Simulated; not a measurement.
Sm4+, configuration [Xe] 4f4.

Calculated with a radial shooting solver on a logarithmic mesh with Libxc functionals: scalar-relativistic Kohn-Sham, SCAN, spin-unpolarised, spherical densities, finite nucleus; meta-GGA in the generalised Kohn-Sham scheme; Fermi nuclear charge, rms radius 5.0819 fm.

Energy parts (hartree):
| part | energy |
|---|---|
| total | -10425.1778 |
| kinetic | 11143.7335 |
| electron-nucleus | -25267.6645 |
| Hartree | 3933.2926 |
| exchange-correlation | -234.5394 |

Orbitals (lengths in bohr, moments of r in powers of bohr; r(max) is where P^2 peaks; r(90%) holds 90 % of the orbital's charge):
| orbital | occ. | eigenvalue (hartree) | r(90%) | <r> | r(max) | <1/r> |
|---|---|---|---|---|---|---|
| 1s | 2 | -1719.705 | 0.0411 | 0.02274 | 0.01449 | 68.81 |
| 2s | 2 | -283.4368 | 0.150 | 0.09696 | 0.08207 | 15.95 |
| 2p | 6 | -252.8893 | 0.139 | 0.08548 | 0.06637 | 14.95 |
| 3s | 2 | -64.01419 | 0.373 | 0.2545 | 0.2333 | 5.844 |
| 3p | 6 | -54.39335 | 0.379 | 0.2531 | 0.2288 | 5.500 |
| 3d | 10 | -41.38379 | 0.360 | 0.2311 | 0.1880 | 5.211 |
| 4s | 2 | -14.40959 | 0.827 | 0.5771 | 0.5388 | 2.452 |
| 4p | 6 | -11.21639 | 0.886 | 0.6099 | 0.5617 | 2.261 |
| 4d | 10 | -6.72469 | 0.995 | 0.6636 | 0.5849 | 1.993 |
| 4f | 4 | -1.88769 | 1.41 | 0.8465 | 0.5946 | 1.502 |
| 5s | 2 | -3.25032 | 1.92 | 1.347 | 1.230 | 0.9833 |
| 5p | 6 | -2.41286 | 2.18 | 1.519 | 1.370 | 0.8602 |

The highest occupied level is 4f at -51.367 eV. For comparison, the ionisation energy in NIST's Atomic Spectra Database is 62.7 eV (semi-empirical). In exact Kohn-Sham theory the highest level is minus the ionisation energy, but local and semilocal functionals leave it too shallow, through self-interaction and a potential that decays too fast; potentials with the right tail come closer. The electron density at the nucleus is 5.566e+05 e/bohr^3 (large components only).

Beside tabulated values, note that spin-unpolarised runs miss the spin-polarisation part of the exchange energy of open shells.

Empty levels of this run are not shown, since the potential may be unsettled where no density lies.

Timing: the run behind this took 0.17 s (wall time) on one thread (processor not recorded).
